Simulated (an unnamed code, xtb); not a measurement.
One start relaxed at several levels (xtb for GFN2-xTB, else the unnamed code in def2-TZVP; the unnamed code runs restricted): Cl2H6Si3 (intended: SMILES [SiH3][Si@H](Cl)[SiH2]Cl), H11 moved onto Si2.

```xyz
11

Si     0.3549     1.3520    -1.0183
Si    -0.6877    -0.3210     0.0279
Cl    -2.1799     0.4569     1.2728
Si     0.7941    -1.4464     1.2598
Cl    -0.1770    -3.0119     2.2539
H      1.4072     0.8023    -1.8856
H      0.9585     2.2464    -0.0194
H     -0.6154     2.1011    -1.8300
H     -1.2912    -1.2242    -0.9630
H      1.8422    -1.9913     0.3844
H     -0.4058     1.0361     0.5175
```
Charge 0, spin multiplicity 1.

Bonds are judged by distance (1.2 times the sum of covalent radii, 1.32 for bridging hydrogen, 1.5 where pieces are held stiffly; atoms across a flat four-ring of two O, N, S or halogen bridges, and doubly bridged s-block atoms, are not joined).

| level | first stationary point | lowering from it (kcal/mol) | final structure | point group | Cl–Si bonds (Å) | Si–Si bonds (Å) | Si–H bonds (Å) | lowest mode (cm⁻¹) | rough cost (core-s, shared machine) |
|---|---|---|---|---|---|---|---|---|---|
| GFN2-xTB | very flat minimum (lowest mode 8i cm⁻¹; its symmetry is not resolved) | 0.0 | separated Cl2H2Si2 + H4Si (closest contact H···H 3.3 Å), Cl/[SiH]=[SiH]/Cl.[SiH4] | C1 | 2.034 to 2.089 | 2.248 | 1.460 to 1.491 | 8i | - |
| PBE | minimum of the loosely bound pieces | 0.0 | complex of Cl2H2Si2 + H4Si (closest contact Si···H 2.6 Å) | C1 | 2.072 to 2.477 | 2.323 | 1.491 to 1.542 | 22 | 600 |
| PBE0 | very flat minimum (lowest mode 20 cm⁻¹; its symmetry is not resolved) | 0.0 | (withheld) | C1 | (withheld) | (withheld) | (withheld) | 20 | 1000 |

Estimate the withheld PBE0 entries.


- PBE0, final structure: complex of Cl2H2Si2 + H4Si (closest contact Si···H 2.7 Å)
- PBE0, Cl–Si bonds (Å): 2.053 to 2.491
- PBE0, Si–Si bonds (Å): 2.306
- PBE0, Si–H bonds (Å): 1.481 to 1.528

Distances between the pieces and their soft modes are only loosely converged.
GFN2-xTB: Another start of this set ends 28.4 kcal/mol lower at this level (the intended structure, SMILES [SiH3][Si@H](Cl)[SiH2]Cl; C1).
PBE: Another start of this set ends 45.8 kcal/mol lower at this level (Cl[SiH2][SiH2][SiH2]Cl; C1).
PBE0: Another start of this set ends 49.1 kcal/mol lower at this level (the intended structure, SMILES [SiH3][Si@H](Cl)[SiH2]Cl; C1).
